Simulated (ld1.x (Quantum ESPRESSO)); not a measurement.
## Logarithmic derivatives: zinc (Zn), ultrasoft

ld1.x (Quantum ESPRESSO) 7.5 input, shortened:

```
&input
   title='Zn', zed=30., rel=1, dft='PZ', iswitch=3,
   config='[Ar] 3d10 4s0 4p0'
 /
 &inputp
   pseudotype=3, tm=.true., lloc=-1, rcloc=1.30,
   nlcc=.true., rcore=0.70,
   which_augfun='PSQ', rmatch_augfun_nc=.true.
 /
6
3S  1  0   2.00   0.00  0.90  1.00  0.0
4S  2  0   0.00   0.00  0.90  1.00  0.0
3P  2  1   6.00   0.00  1.15  1.35  0.0
4P  3  1   0.00   0.00  1.15  1.35  0.0
3D  3  2  10.00   0.00  1.15  1.30  0.0
3D  3  2   0.00   1.30  1.15  1.30  0.0
 &test
   configts(1)='3s2 3p6 3d10 4s0 4p0'
 /
```

The phase is arctan(r·u′/u) with u = r·R(r), unwrapped; energies in Ry, scanned from -13 to 5 Ry. A pole is an energy at which the radial function vanishes at the test radius. The pseudo phase is shifted by a multiple of π to meet the all-electron one at the reference energy, and phase errors are pseudo minus all-electron; the curves can meet again beyond the range given. Levels narrower than the energy grid can be missing from the lists of poles.

```csv
channel,radius (bohr),reference energy (Ry),"poles, all-electron","poles, pseudo",unbroken range about the reference energy with phases within 0.05 rad,phase error 1 Ry above the reference energy (rad)
s,1.50,-1.71,-10.73,-10.73,the whole range,-0.000
p,1.50,-1.15,-7.26,-7.26,the whole range,-0.001
d,1.50,-2.29,-1.46,-1.46,the whole range,+0.000
```

Phases in the d channel:

| E (Ry) | all-electron | pseudo |
| --- | --- | --- |
| -13.00 | 1.376 | 1.376 |
| -12.52 | 1.372 | 1.372 |
| -12.04 | 1.367 | 1.367 |
| -11.56 | 1.363 | 1.363 |
| -11.08 | 1.357 | 1.357 |
| -10.60 | 1.352 | 1.352 |
| -10.12 | 1.346 | 1.346 |
| -9.64 | 1.339 | 1.339 |
| -9.16 | 1.332 | 1.332 |
| -8.68 | 1.323 | 1.323 |
| -8.20 | 1.314 | 1.314 |
| -7.72 | 1.304 | 1.304 |
| -7.24 | 1.292 | 1.292 |
| -6.76 | 1.278 | 1.278 |
| -6.28 | 1.261 | 1.261 |
| -5.80 | 1.240 | 1.240 |
| -5.32 | 1.214 | 1.214 |
| -4.84 | 1.179 | 1.178 |
| -4.36 | 1.127 | 1.127 |
| -3.88 | 1.044 | 1.044 |
| -3.40 | 0.881 | 0.880 |
| -2.92 | 0.429 | 0.429 |
| -2.44 | -0.730 | -0.730 |
| -1.96 | -1.355 | -1.355 |
| -1.48 | -1.566 | -1.566 |
| -1.00 | -1.671 | -1.671 |
| -0.52 | -1.740 | -1.740 |
| -0.04 | -1.795 | -1.795 |
| 0.44 | -1.845 | -1.845 |
| 0.92 | -1.895 | -1.895 |
| 1.40 | -1.951 | -1.951 |
| 1.88 | -2.015 | -2.015 |
| 2.36 | -2.095 | -2.095 |
| 2.84 | -2.201 | -2.201 |
| 3.32 | -2.348 | -2.348 |
| 3.80 | -2.559 | -2.559 |
| 4.28 | -2.858 | -2.858 |
| 4.76 | -3.235 | -3.234 |

The run behind this took 2.3 s (wall time) on one thread (processor not recorded).
